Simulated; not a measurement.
`[CH3][GeH3]` + `OC(O)F` → `OC(F)[O][GeH3]` + CH₄  (ligand exchange at a Ge–C bond)

Calculated with an electronic-structure code (gas phase, PBE0-D4/def2-TZVP geometries, no zero-point term in ΔE). CCSD(T)/CBS adds triple-zeta CCSD(T) − MP2 to the extrapolated MP2 energy (def2 sets, frozen cores). This one scheme is used for every species. Functionals use def2-TZVPP. B3LYP here is the variant with VWN-RPA as its local correlation; programs differ in this. For Ge outer-core shells are correlated without core-valence functions, which leaves a few kJ/mol of doubt a bond. Scalar relativity is left out up to krypton. One conformer a species, not always the lowest.

`[CH3][GeH3]`:

```xyz
8

C    -0.990    0.282    0.118
Ge    0.876   -0.250   -0.104
H    -1.544   -0.494    0.646
H    -1.053    1.208    0.692
H    -1.456    0.443   -0.855
H     1.535   -0.482    1.267
H     1.662    0.846   -0.846
H     0.969   -1.553   -0.918
```

`OC(O)F`:

Cartesian coordinates in Å:
```
O 0.729 0.769 -0.557
C -0.218 0.193 0.267
O -0.264 -1.170 0.163
F -1.396 0.745 -0.127
H 1.590 0.423 -0.303
H -0.068 0.427 1.327
H -0.372 -1.387 -0.771
```

`OC(F)[O][GeH3]`:

```xyz
10

O     0.847    1.251    0.172
C    -0.321    1.031   -0.534
F     0.035    0.715   -1.842
O    -1.015    0.034    0.027
Ge   -0.134   -1.419    0.663
H     1.416    1.833   -0.341
H    -0.948    1.928   -0.610
H     0.955   -1.840   -0.328
H     0.432   -1.087    2.046
H    -1.268   -2.446    0.748
```

CH₄:

Cartesian coordinates in Å:
```
C 0.000 0.000 0.000
H -0.590 -0.878 0.261
H -0.612 0.689 -0.581
H 0.863 -0.305 -0.591
H 0.339 0.494 0.910
```

```
             level  ΔE (kcal/mol)  difference from CCSD(T)/CBS
            PBE-D4          -11.5                          0.6
         r2SCAN-D4          -13.1                         -1.0
           PBE0-D4          -11.1                          1.0
          B3LYP-D4          -13.8                         -1.7
           ωB97X-V          -13.2                         -1.1
           ωB97M-V          -12.7                         -0.6
            B2PLYP          -13.2                         -1.1
               PBE          -10.9                          1.2
            r2SCAN          -13.0                         -0.9
              PBE0          -10.5                          1.6
             B3LYP          -12.8                         -0.7
     HF/def2-TZVPP          -14.2                         -2.1
    MP2/def2-TZVPP          -12.7                         -0.6
SCS-MP2/def2-TZVPP          -13.4                         -1.3
   CCSD/def2-TZVPP          -12.2                         -0.1
CCSD(T)/def2-TZVPP          -12.4                         -0.3
     HF/def2-QZVPP          -14.3                         -2.2
    MP2/def2-QZVPP          -12.6                         -0.5
SCS-MP2/def2-QZVPP          -13.3                         -1.2
      HF/CBS(def2)          -14.4                         -2.3
     MP2/CBS(def2)          -12.3                         -0.2
    CCSD/CBS(def2)          -11.9                          0.2
       CCSD(T)/CBS          -12.1                            0
```

Largest T1 diagnostic among the species: 0.012.

In def2-TZVPP, CCSD(T) changes the Hartree–Fock value by +1.8 kcal/mol (the triples alone add −0.2 kcal/mol) and MP2 changes it by +1.5 kcal/mol. The D4 term adds −1.0 kcal/mol with B3LYP and −0.6 kcal/mol with PBE0; it sums over pairs of atoms, weighted by their polarisabilities, and B3LYP, whose exchange is more repulsive, gets the larger term.

CCSD(T)/CBS has its own doubt, a few kJ/mol and more with outer-core shells, so smaller differences from it don't rank the levels.

Wall-clock times of runs on species here (5 to 10 atoms): PBE-D4/def2-TZVPP single point (4 runs), 0.3 to 2.6 s each on 2 to 4 threads; B3LYP-D4/def2-TZVPP single point (4 runs), 0.4 to 4.9 s each on 2 to 4 threads; CCSD(T)/def2-QZVPP single point, 4.8 s on 2 threads; wB97M-V/def2-TZVPP single point (4 runs), 0.9 to 12 s each on 2 to 4 threads; MP2/def2-QZVPP single point (3 runs), 12 to 23 s each on 2 to 4 threads; PBE0-D4/def2-TZVP vibrational analysis (3 runs), 1.7 to 84 s each on 2 threads. The processor was Arm Neoverse V1 (where recorded). Some hosts were shared, so the times are rough. The program was a development build.
